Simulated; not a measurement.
```yaml
crystal:
  periodic: [false, false, false]
  atoms:
    - {symbol: Ti, position_ang: [0.002719, 0.003299, 0.552186]}
    - {symbol: I, position_ang: [0.013191, 0.017766, 3.146421]}
    - {symbol: C, position_ang: [1.909047, 0.006842, -0.209233]}
    - {symbol: H, position_ang: [2.469305, 0.889961, 0.167095]}
    - {symbol: H, position_ang: [1.843726, 0.052836, -1.319289]}
    - {symbol: H, position_ang: [2.438570, -0.922447, 0.093459]}
    - {symbol: C, position_ang: [-0.963570, 1.647955, -0.206148]}
    - {symbol: H, position_ang: [-2.018576, 1.664935, 0.143154]}
    - {symbol: H, position_ang: [-0.940319, 1.586751, -1.317191]}
    - {symbol: H, position_ang: [-0.450027, 2.576337, 0.125580]}
    - {symbol: C, position_ang: [-0.948083, -1.658257, -0.188285]}
    - {symbol: H, position_ang: [-2.014392, -1.656918, 0.125534]}
    - {symbol: H, position_ang: [-0.454234, -2.580946, 0.186002]}
    - {symbol: H, position_ang: [-0.887358, -1.628114, -1.299275]}
basis:
  gaussian: {orbitals: def2-TZVPD, initial_orbitals: start.molden}
total_charge: -1
magnetization: {spin_polarized: true, initial_magnetization: 1}
hamiltonian: {xc: {name: wB97M-V}}
scf: {omitted_lower_state_checks: [starts]}
output: {orbitals: {seedname: orbitals}}
```

The file start.molden holds the orbitals of an earlier run on this structure, at another level or in another basis.

```sh
$ dft run in.yaml --threads 4 --pin off --events-out ev --progress --plain --max-ram 4787MiB
```

Problem. Does this run fit into the memory that it is given?

Solution. No. It has 299 basis functions, and the program plans for 5.27 GiB where 4.67 GiB are given.

Cost: the wB97M-V/def2-TZVPD single point behind this (14 atoms in its input) lasted 11 s of wall time on 4 threads of Intel Xeon at 2.5 GHz. The host was shared with other jobs. The program was a development build.
